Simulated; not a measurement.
`F[SiH2][CH2][SnH2][F]` + `FCF` → `F[CH2][SnH2][F]` + `FC[SiH2]F`  (formal exchange of groups at the Sn–C bond)

Computed with an electronic-structure code on PBE0-D4/def2-TZVP structures; ΔE is electronic, products minus reactants. CCSD(T)/CBS is the MP2 limit (def2-TZVPP, def2-QZVPP) plus CCSD(T) − MP2 in def2-TZVPP, frozen cores. This one scheme is used for every species. Functionals use def2-TZVPP. B3LYP here is the variant with VWN-RPA as its local correlation; programs differ in this. Elements past krypton have def2 core potentials. For Sn outer-core shells are correlated without core-valence functions, which leaves a few kJ/mol of doubt a bond. One conformer a species, not always the lowest.

| level | ΔE (kJ/mol) |
| --- | --- |
| PBE | 93.9 |
| B3LYP | 90.7 |
| SCS-MP2/def2-TZVPP | 111.7 |
| MP2/def2-QZVPP | 118.2 |

Q: What does CCSD(T)/CBS give? (Estimate.)

A: Computed: +109.3 kJ/mol. The listed levels differ from it by -15.4, -18.6, 2.4, 8.9 kJ/mol.

Largest T1 diagnostic among the species: 0.013.

In def2-TZVPP, CCSD(T) changes the Hartree–Fock value by +7.0 kJ/mol (the triples alone add +1.6 kJ/mol) and MP2 changes it by +15.2 kJ/mol. The D4 term adds +5.7 kJ/mol with B3LYP and +3.2 kJ/mol with PBE0; it sums over pairs of atoms, weighted by their polarisabilities, and B3LYP, whose exchange is more repulsive, gets the larger term. From PBE to PBE0 (25 % exact exchange), in def2-TZVPP and without D4, ΔE moves by +7.9 kJ/mol.

CCSD(T)/CBS has its own doubt, a few kJ/mol and more with outer-core shells, so smaller differences from it don't rank the levels.

Wall times of runs on species here (5 to 11 atoms): PBE0-D4/def2-TZVPP single point (4 runs), 0.45 to 6 s each; PBE0-D4/def2-TZVP vibrational analysis (3 runs), 7 s to 1.7 min each. They ran on 2 threads of various AMD EPYC and Arm Neoverse processors (where recorded). Some hosts were shared, and the program was a development build.
